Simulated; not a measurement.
Reactions of propane, C$_{3}$H$_{8}$.

Isolated molecules relaxed with PBE0-D4/def2-TZVP; ΔE leaves out vibrations. CBS: MP2 limit from def2 TZ/QZ plus the TZ coupled-cluster correction, frozen cores. This one scheme is used for every species, atoms too. DFT in def2-TZVPP. B3LYP here is the variant with VWN-RPA as its local correlation; programs differ in this. Open shells (•) are unrestricted, without spin–orbit coupling. Spin–orbit coupling would lower the free atoms: a little for Cl. Elements past krypton have def2 core potentials. For Ge, Nb, Se, Te outer-core shells are correlated without core-valence functions, so the limit isn't a true one: a few kJ/mol of doubt a bond, and 10 to 20 or more in all where bonds break to atoms. Scalar relativity is left out up to krypton. One conformer a species, not always the lowest.

```tsv
reaction	B3LYP-D4 (eV)	CCSD(T)/CBS(def2) (eV)
`CCC` → `C[CH]C`• + H•	4.47	4.63
`CCC` + `C=C(N)[TeH]` → `C=C(N)[Te]C` + `CC`	-0.11	-0.13
`CCC` + `BS` → `CCBS` + CH₄	-0.49	-0.47
`CCC` + `OB(F)F` → `CCOB(F)F` + CH₄	0.25	0.33
`CCC` → `CC` + `[CH2]` (triplet)	4.42	4.52
`CCC` + `N=C[SeH]` → `CC[Se]C=N` + CH₄	-0.21	-0.21
`CCC` + `[NH]=[Nb]([F])([F])[F]` → `C[N]=[Nb]([F])([F])[F]` + `CC`	0.01	0.07
`CCC` + Cl• → `C[CH]C`• + HCl	-0.08	-0.04
`CCC` + `OCS[SiH3]` → `COCS[SiH3]` + `CC`	0.26	0.35
`CCC` + `[NH2][GeH3]` → `CC[NH][GeH3]` + CH₄	0.20	0.23
```

Largest T1 diagnostic: 0.021, for `[NH]=[Nb]([F])([F])[F]`.

Wall times of runs on species here (2 to 13 atoms): PBE0-D4/def2-TZVPP single point (20 runs), 0.2 to 17 s each on 2 to 4 threads; PBE0-D4/def2-TZVP vibrational analysis (15 runs), 1.5 s to 5.6 min each on 2 to 4 threads, plus one NVIDIA H100 GPU for one of the runs. They ran on various AMD EPYC, Arm Neoverse and Intel Xeon processors (where recorded). Some hosts and some GPUs were shared, and the program was a development build.
